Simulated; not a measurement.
Q: The mean radii <r> (bohr) of the occupied orbitals of an atom or ion are listed with their occupations. Method: scalar-relativistic Kohn-Sham, SOGGA, spin-unpolarised, spherical densities, finite nucleus; Fermi nuclear charge, rms radius of each element as measured or else 0.836 A^(1/3) + 0.57 fm; computed with a radial shooting solver on a logarithmic mesh with Libxc functionals.

| orbital | occ. | <r> |
|---|---|---|
| 1s | 2 | 0.01554 |
| 2s | 2 | 0.06541 |
| 2p | 6 | 0.05968 |
| 3s | 2 | 0.1688 |
| 3p | 6 | 0.1711 |
| 3d | 10 | 0.1551 |
| 4s | 2 | 0.3702 |
| 4p | 6 | 0.3955 |
| 4d | 10 | 0.4144 |
| 4f | 14 | 0.4290 |
| 5s | 2 | 0.8093 |
| 5p | 6 | 0.9204 |
| 5d | 10 | 1.169 |
| 6s | 2 | 1.970 |
| 6p | 2 | 2.471 |

Name the element and its charge.

A: Z = 84, polonium, charge +2: Po2+ in [Hg] 6p2. The 1s radius gives Z: for a bare nucleus <r> = (2 gamma + 1)/(2Z) with gamma = sqrt(1 - (Z/c)^2), 0.01536 bohr for Z = 84, and screening makes it slightly larger (0.01554 here). The occupations add up to 82, and the charge is Z minus that.

The calculation behind this took 0.13 s of wall time on one thread (processor not recorded).
